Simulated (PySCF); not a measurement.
Rows and methods have been separated. Pair them.

Species: [NiCl(CO)3]-, C3ClNiO3 (charge -1 and singlet state).
Geometry (PBE0-D3(BJ)/def2-SVP, Å), atoms numbered from 1 in this order:
```
atom  x, y, z in Å
Ni1    0.0147    0.0037    0.0767
Cl2   -0.1887    0.2477    2.3666
C3     1.7628   -0.1034   -0.1883
O4     2.9038   -0.1822   -0.3309
C5    -0.7627    1.4788   -0.5282
O6    -1.2732    2.4553   -0.8649
C7    -0.8693   -1.5010   -0.2302
O8    -1.4492   -2.4846   -0.3846
```

The closed-shell ground state was solved 3 times with PySCF (density fitting, gas phase), always in the pcSseg-1 (pcSseg-2 on Ni) basis (199 functions), with these functionals: B3LYP, PBE and PBE0. No diffuse functions stand in pcSseg-1 (pcSseg-2 on Ni), which bears on an anion's orbital energies.

| row | total energy (Eh) | HOMO (eV) | LUMO (eV) |
| --- | --- | --- | --- |
| P | -2307.9686 | -0.63 | 2.32 |
| Q | -2308.7594 | -1.68 | 3.05 |
| R | -2307.9145 | -1.96 | 3.25 |

Problem. Which functional belongs to which row?

Solution. P = PBE, Q = B3LYP, R = PBE0. By rising HOMO–LUMO gap: PBE (GGA) 2.95 eV; B3LYP (global hybrid, 20 % exact exchange) 4.73 eV; PBE0 (global hybrid, 25 % exact exchange) 5.21 eV. Total energies of different functionals aren't bounds to one another; each is stationary for its own functional.

Wall-clock times with 8 atoms in the input: PBE0/pcSseg-1 Ni:pcSseg-2 NMR shielding, 47 s; B3LYP/pcSseg-1 Ni:pcSseg-2 NMR shielding, 50 s; PBE/pcSseg-1 Ni:pcSseg-2 NMR shielding, 1.7 min. They ran on one thread of Arm Neoverse V2. This isn't a like-for-like benchmark. The hosts were shared with other jobs.
